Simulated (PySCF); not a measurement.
An unknown shows these calculated signals:

¹H NMR (400 MHz, computed): δ 5.13 (m, 1H), 4.93 (m, 1H), 4.68 (br, 1H), 4.63 (m, 1H), 3.24 (m, 1H), 2.87 (m, 1H), 1.47 (d, 3H).

¹³C{¹H} NMR (computed): δ 174.5 (C), 76.1 (CH), 28.6 (CH2), 22.1 (CH3).

[PySCF 2.14: PBE0/pcSseg-1 with gauge-including orbitals; geometry from GFN2-xTB; rapidly exchanging positions averaged; non-relativistic Hamiltonian; one conformer; no solvent model]

Referencing at the same level of theory: TMS for ¹H and ¹³C.

Which of these does the molecule contain: a Si–H bond, a C≡C triple bond, an amide, an N-methyl group, an NH or NH2 group, an ester?

Answers


- A Si–H bond: yes (δH 5.13 (m), 4.93 (m)).
- A C≡C triple bond: no.
- An amide: yes (δC 174.5).
- An N-methyl group: no.
- An NH or NH2 group: yes (δH 4.68 (br)).
- An ester: no.

The data belong to SMILES C1[SiH2]O[C@H](C)C(=O)N1, C₄H₉NO₂Si; they needn't prove each group on their own.

Carbon signals by region: 1 in the far downfield region (above 160 ppm), 1 at 50–100 ppm, 2 below 50 ppm. Above 160 ppm: 174.5, amide carbonyl carbon.

OH/NH shifts are gas-phase values; hydrogen bonding in solution moves them, usually downfield. Amide-type NH protons are broadened by 14N but still split neighbouring CH signals. Shifts are as computed. Against solution values, carbons near 30 ppm lie about +3 ppm off and those near 130 ppm about +5 ppm. Of 1309 compounds with measured shifts, 239 miss one by over three times the rms of a fit or turn the order of signals round; such compounds aren't used in these exercises. Hydrogen bonding in solution deshields acid and N–H amide carbonyl carbons by as much as 10 ppm beyond these values. No couplings were computed; multiplicities are counted from neighbouring protons, with m where these are inequivalent, close in shift, in a saturated or five-membered ring or joined by F or P, and br s for small geminal =CH2 splittings.

Time and hardware: the PBE0/pcSseg-1 NMR shielding run behind this (17 atoms in its input) took 33 s (wall time) on one thread of Arm Neoverse V1, with a peak memory of 0.84 GiB. The host was shared, so the time is rough.
